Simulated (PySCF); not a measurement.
The same groups moved round the core (pyridine fluoro). Isolated molecules, 0 K electronic values unless said otherwise. Strings in code marks are SMILES.

The T1 excitation (TDA) from two functionals at the same geometries (B3LYP-D3(BJ)/def2-SVP), both in PySCF: PBE-D3(BJ)/def2-TZVP and TPSSh-D3(BJ)/def2-TZVP. Excitations are Tamm–Dancoff values on a coarser integration grid. The basis has no diffuse functions, so Rydberg states are missing or too high.

```csv
species,PBE-D3(BJ)/def2-TZVP (eV),TPSSh-D3(BJ)/def2-TZVP (eV)
`Fc1ccccn1`,4.11,4.14
`c1cc(cnc1)F`,3.73,4.06
`n1ccc(F)cc1`,4.06,4.26
```

Over these rows, drawn at random from the members with no instability flagged (it was tested for open shells, ions and some series alone), PBE minus TPSSh-D3(BJ): mean -0.19 eV, from -0.33 eV to -0.04 eV.
